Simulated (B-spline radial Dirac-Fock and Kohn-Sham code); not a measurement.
Level of theory: relativistic Hartree-Fock (Dirac-Fock) wave functions, averaged over the configuration; a radial B-spline solver.

Q: This computed X-ray form factor belongs to an atom or ion in its tabulated ground configuration. Which?

```
sin θ/λ (Å⁻¹)      f₀
         0.05  60.909
          0.3  57.845
         0.35  56.769
          0.5  52.845
          0.6  49.804
          0.8  43.265
          1.1  33.848
          2.5  14.537
          3.5  10.557
```

A: Np³²⁺, with 61 electrons in [Kr] 4d10 4f14 5s1. f₀ tends to the number of electrons as s goes to zero, which the first rows give only roughly, and the rate of fall reflects the nuclear charge, 93.

Q: This computed X-ray form factor belongs to an atom or ion in its tabulated ground configuration. Which?

```
sin θ/λ (Å⁻¹)      f₀
         0.15  63.252
         0.25  58.970
          0.4  50.954
          0.9  29.425
          1.1  24.258
          1.2  22.249
          1.4  19.172
            4   6.053
            5   4.786
```

A: Os¹⁰⁺, with 66 electrons in [Kr] 4d10 4f14 5s2 5p4. f₀ tends to the number of electrons as s goes to zero, which the first rows give only roughly, and the rate of fall reflects the nuclear charge, 76.
